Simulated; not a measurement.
Values are calculated unless marked as measured or tabulated.
Pu28+, 66 electrons, occupied as [Kr] 4d10 4f14 5s2 5p4. Code: a radial shooting solver on a logarithmic mesh with Libxc functionals. Model: scalar-relativistic Kohn-Sham, LDA (Slater exchange, VWN5 correlation), spin-polarised, spherical densities, finite nucleus; open shells are filled with parallel spins first (spin-orbit coupling, left out, can overturn this in heavy ions); Fermi nuclear charge, rms radius 5.8948 fm.

Unscreened Slater integrals over Kohn-Sham orbitals (eV). They are taken over the spin-up orbitals.

integral,value
"F0(5p,5p)",37.341
"F2(5p,5p)",20.132
"F0(5p,5s)",38.833
"G1(5p,5s)",25.859
"F0(5p,4f)",45.530
"F2(5p,4f)",15.094
"G2(5p,4f)",4.6314
"G4(5p,4f)",4.3492
"F0(5s,5s)",40.631
"F0(5s,4f)",48.677
"G3(5s,4f)",5.7064
"F0(4f,4f)",74.484
"F2(4f,4f)",38.787
"F4(4f,4f)",25.137
"F6(4f,4f)",18.333

Derived for the open shells (J is the average intra-shell exchange parameter used in DFT+U). 5p: J = F2/5 = 4.026 eV.

Time and hardware: the run behind this needed 0.26 s on one thread (processor not recorded).
